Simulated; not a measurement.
One change: `NCC1BC1` becomes `BrC1BC1`.

PBE0-D4/def2-TZVP geometries, multiplicity 1. Each molecule was computed in one conformer, which needn't be the lowest.

Scalar relativity is left out up to krypton.

```
                                        property  `NCC1BC1`
size of the dipole moment (B3LYP/def2-TZVPP) / D       1.31
               HOMO energy (PBE/def2-TZVPP) / eV      -5.40
           HOMO–LUMO gap (B3LYP/def2-TZVPP) / eV       5.15
             HOMO–LUMO gap (PBE/def2-TZVPP) / eV       3.15
              HOMO energy (PBE0/def2-TZVPP) / eV      -6.84
           LUMO energy (ωB97M-V/def2-TZVPP) / eV       0.71
```

**Question.** Give the same properties after the change, and the shifts. (Best estimate.)

**Answer.** The program gave:
```tsv
property	`BrC1BC1`	shift
size of the dipole moment (B3LYP/def2-TZVPP) / D	1.79	0.48
HOMO energy (PBE/def2-TZVPP) / eV	-6.04	-0.64
HOMO–LUMO gap (B3LYP/def2-TZVPP) / eV	4.90	-0.25
HOMO–LUMO gap (PBE/def2-TZVPP) / eV	3.11	-0.04
HOMO energy (PBE0/def2-TZVPP) / eV	-7.26	-0.42
LUMO energy (ωB97M-V/def2-TZVPP) / eV	0.07	-0.64
```

With PBE0 the HOMO falls by 0.42 eV and the LUMO falls by 0.70 eV, so the gap narrows by about 0.28 eV. PBE moves the HOMO by -0.64 eV and ωB97M-V by -0.23 eV. Dipoles are sizes alone; their direction can turn.

B3LYP here is the variant with VWN-RPA as its local correlation; programs differ in this.

Spin–orbit coupling is left out; it splits and shifts lone-pair levels of the heavy atoms by tenths of an eV.

Positive LUMOs are unbound, so they and the gaps depend on the basis.

Wall-clock times of runs on species here (8 to 13 atoms): PBE0-D4/def2-TZVPP single point (2 runs), 2.9 to 3.2 s each on 2 to 4 threads; B97M-V/def2-TZVPP single point, 11 s on 2 threads; wB97M-V/def2-TZVPP single point (2 runs), 13 to 14 s each on 2 to 4 threads; PBE0-D4/def2-TZVP relaxation (2 runs), 39 to 47 s each on 2 to 4 threads; PBE0-D4/def2-TZVP vibrational analysis, 2.2 min on 2 threads. They ran on Arm Neoverse V1 or Arm Neoverse V2. The hosts were shared, and the program was a development build.
